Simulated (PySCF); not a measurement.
The multiplicity was assumed; other spin states weren't computed. def2 core potentials replace the inner electrons of Sb.

B3LYP has the VWN-RPA correlation part, as in Gaussian. Delta-SCF ions had no search for a lower state. 

Z-matrix (Å, degrees):
```
O
Sb 1 1.9932
O 2 1.9932 1 97.57
Sb 3 1.9932 2 129.93 1 49.36
O 4 1.9932 3 97.57 2 -49.36
Sb 5 1.9932 4 129.93 3 49.37
O 6 1.9932 5 97.57 4 49.36
O 4 1.9932 3 97.57 2 49.36
Sb 8 1.9932 4 129.93 3 -49.36
O 9 1.9932 8 97.57 4 49.36
```
Charge 0, multiplicity 1.

Q: Predict the dipole moment, HOMO–LUMO gap, total energy, HOMO, LUMO and vertical ionisation energy (Delta-SCF) from B3LYP-D3(BJ)/def2-SVP (PySCF).

A: 
```json
{
  "dipole_moment": "0.00 D",
  "HOMO–LUMO gap": "5.61 eV",
  "total_energy": "-38437.31 eV",
  "HOMO": "-7.28 eV",
  "LUMO": "-1.67 eV",
  "vertical ionisation energy (Delta-SCF)": "9.02 eV"
}
```
